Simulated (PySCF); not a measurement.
BeBrCl, singlet, geometry from GFN2-xTB (such geometries of metal compounds can be far from the true shape).

Input for PySCF:
```python
from pyscf import gto, scf, dft

mol = gto.Mole()
mol.atom = '''
    Be   -0.000000   -0.000000   -0.682519
    Cl   -0.000000   -0.000000   -2.439039
    Br    0.000000    0.000000    1.262678
'''
mol.basis = 'sto-3g'
mol.charge = 0
mol.spin = 0
mol.verbose = 4
mol.max_memory = 1800
mol.build()

mf = dft.RKS(mol)
mf.xc = 'pbe'
mf = mf.density_fit(auxbasis='def2-universal-jkfit')
mf.kernel()
```

Q: What is the computed nuclear repulsion energy (PySCF with DF-PBE/STO-3G)?

A: 143.6300 Eh

Q: Give the Mulliken (on the basis functions themselves) charges in atom order at the level DF-PBE/STO-3G.

A: Be1 0.12, Cl2 -0.18, Br3 0.06

Q: Estimate the dipole moment that DF-PBE/STO-3G returns for this input.

A: 1.04 D

Q: Estimate the number of basis functions that DF-PBE/STO-3G returns for this input.

A: 32
